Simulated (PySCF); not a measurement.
A PySCF script (with the pyscf-properties extension) for the NMR shieldings of `C[As](P(C=C)CP)C`, C₅H₁₃AsP₂, on a PBE0-D3(BJ)/def2-SVP geometry:

```python
import basis_set_exchange as bse
import numpy as np
from pyscf import gto, dft
from pyscf.prop import nmr

atoms = """
C    -1.061143    2.565524   -1.367257
C    -1.124309    1.235356   -1.247403
P    -0.698487    0.375206    0.307017
C    -1.904511   -1.045222    0.173101
P    -1.544525   -2.374826    1.430566
As    1.231862   -0.709855   -0.498421
C     2.239756    0.959158   -0.770261
C     1.997126   -1.145052    1.263844
H    -1.294749    3.065275   -2.312786
H    -0.772320    3.202160   -0.524339
H    -1.427836    0.628292   -2.112013
H    -2.917045   -0.629811    0.294882
H    -1.840745   -1.510035   -0.825197
H    -2.800109   -3.052240    1.349464
H    -1.918799   -1.630725    2.591879
H     3.303584    0.704663   -0.890088
H     2.126833    1.645825    0.082229
H     1.889605    1.457192   -1.684610
H     3.056296   -1.410886    1.125636
H     1.919471   -0.295470    1.957520
H     1.466480   -2.011396    1.683118
"""
names = dict.fromkeys(["C", "P", "As", "H"], "pcSseg-1")
basis = {el: gto.basis.parse(bse.get_basis(n, elements=[el], fmt="nwchem")) for el, n in names.items()}
mol = gto.M(atom=atoms, basis=basis, charge=0, verbose=0)
mf = dft.RKS(mol, xc="GGA_XC_KT2")
mf.grids.level = 2
mf.grids.alignment = dft.numint.BLKSIZE   # the property module wants whole blocks of grid points
mf.conv_tol = 1e-9
mf.kernel()

calc = nmr.RKS(mf)   # GIAO
sigma = calc.kernel()   # uncoupled for a functional without exact exchange
for i, s in enumerate(sigma):   # ppm
    print("%2d %-2s %9.2f" % (i, mol.atom_pure_symbol(i), np.trace(s) / 3))
```

Question: What does it print?

Answer: 
```
 0 C      56.52
 1 C      42.22
 2 P     336.25
 3 C     164.43
 4 P     494.02
 5 As   1401.97
 6 C     169.71
 7 C     166.23
 8 H      25.35
 9 H      25.25
10 H      24.90
11 H      28.73
12 H      29.50
13 H      27.70
14 H      28.07
15 H      30.34
16 H      30.30
17 H      30.28
18 H      30.17
19 H      30.09
20 H      29.58
```

These numbers come from an equivalent density-fitted implementation of the same equations, which agrees with the script to about 0.01 ppm for H and up to a few tenths of a ppm for heavy atoms, so last digits may differ.

Relativistic effects, spin–orbit coupling among them, are left out; they matter for As and for the light atoms bonded to it.

Size and cost of the density-fitted run: 239 basis functions, 63 s wall time on 1 thread of an AMD EPYC 7R13, shared host; peak memory 1 GiB.
